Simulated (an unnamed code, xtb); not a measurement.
PBE-D3(BJ) against PBE0-D3(BJ) for Al(O)H, multiplicity 1. Each level is taken at its own relaxed geometries (xtb for GFN1-xTB, GFN2-xTB; the unnamed code for the rest; where no basis is named, def2-TZVP; correlated levels with the program's default frozen cores; DFT functionals carry a dispersion term only where D3 is named).

The structure compared is the lowest at PBE0-D3(BJ) among those that both levels reach and that pass the checks made (modes over 15 cm⁻¹, clear bonding, no singlet with degenerate open orbitals and, where defined, T1 under 0.022 for singlets or 0.03 for open shells and <S²> within 0.1 of the pure value). Its geometry at PBE-D3(BJ):

```xyz
3

Al    -0.0112     0.0000    -0.0004
O      1.6033     0.0000     0.0558
H     -1.5920     0.0000    -0.0553
```
Charge 0, spin multiplicity 1.

```tsv
quantity	GFN1-xTB	GFN2-xTB	HF/STO-3G	HF	PBE-D3(BJ)	PBE0-D3(BJ)	MP2/6-31G*	MP2
mean Al–H bond (Å)	1.495	1.530	1.473	1.553	1.582	[?]	1.573	1.562
mean O–Al bond (Å)	1.569	1.563	1.547	1.564	1.615	[?]	1.629	1.618
highest mode (cm⁻¹)	1850	1878	2712	2111	1923	[?]	2057	2045
harmonic zero-point energy (kcal/mol)	5.20	6.01	6.97	6.14	5.37	[?]	5.60	5.62
```

Q: Estimate the withheld PBE0-D3(BJ) values from the levels shown.

A: 
- mean Al–H bond (Å), PBE0-D3(BJ): 1.568
- mean O–Al bond (Å), PBE0-D3(BJ): 1.594
- highest mode (cm⁻¹), PBE0-D3(BJ): 1998
- harmonic zero-point energy (kcal/mol), PBE0-D3(BJ): 5.65

PBE-D3(BJ) − PBE0-D3(BJ): mean Al–H bond (Å) +0.013; mean O–Al bond (Å) +0.022; highest mode (cm⁻¹) -75; harmonic zero-point energy (kcal/mol) -0.28.

The ab initio and DFT runs are restricted. Only some starts were tried; other isomers or loose complexes may lie lower. Modes are matched by rank, not by symmetry. CCSD(T) was run as well, but none of its ends passes the checks.

PBE0-D3(BJ) is itself an approximate functional, so these are differences between two approximations. Differences are taken before rounding.
Bonds are judged by distance (1.2 times the sum of covalent radii, 1.32 for bridging hydrogen, 1.5 where pieces are held stiffly; atoms across a flat four-ring of two O, N, S or halogen bridges, and doubly bridged s-block atoms, are not joined).
